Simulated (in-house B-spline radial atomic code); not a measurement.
**Ionising the mendelevium ion Md⁵⁺ with different functionals**

Computed with a B-spline radial code for spherical atoms: four-component Dirac-Coulomb Hamiltonian, Fermi nucleus of rms radius 5.89206 fm, spin-restricted, spherical fractional occupations for the functionals. The ionisation energy is the difference of two self-consistent energies, [Rn] 5f10 → [Rn] 5f9, without Breit or QED terms; ε is the level of the shell that loses the electron (mean over j). The electron is taken from both j subshells in proportion to 2j + 1, so the result is a j average, not the step between ground levels.

Hybrids are left out here: with spherical fractional occupations of an open shell their exact exchange keeps a self-interaction that integer-occupation calculations don't have.

```csv
method,rung,ΔSCF (eV),-ε(5f) (eV)
LDA VWN5,LDA,80.36,70.79
relativistic LDA,LDA,80.59,71.01
LDA PW92,LDA,80.35,70.78
LDA exchange-only,LDA,78.40,68.86
PBE,GGA,?,?
PBEsol,GGA,80.12,70.55
BLYP,GGA,79.80,70.24
RPBE,GGA,80.04,70.47
PW91,GGA,80.17,70.60
BP86,GGA,80.17,70.60
AM05,GGA,?,?
OLYP,GGA,80.66,71.04
```

**Question.** What does PBE give?

**Answer.** ΔSCF 80.09 eV, and -ε(5f) = 70.52 eV.

**Question.** What does AM05 give?

**Answer.** ΔSCF 80.16 eV, and -ε(5f) = 70.58 eV.

**Question.** How do they compare with the NIST value?

**Answer.** NIST lists 76 eV ± 2 (tabulated theory, ground level to ground level). Errors run from +2.40 to +4.66 eV. The correlated functionals all miss on the same side by more than they spread, so the cause is common to them (Breit-QED terms, spin polarisation, the choice among j levels, multiplet and fine-structure energies, or a listed next ion that isn't the cheapest removal here) and closeness doesn't rank the functionals.

Timing: 12 timed runs behind this took 2.2 to 2.5 s of wall time each (median 2.3 s), on one thread (processor not recorded).
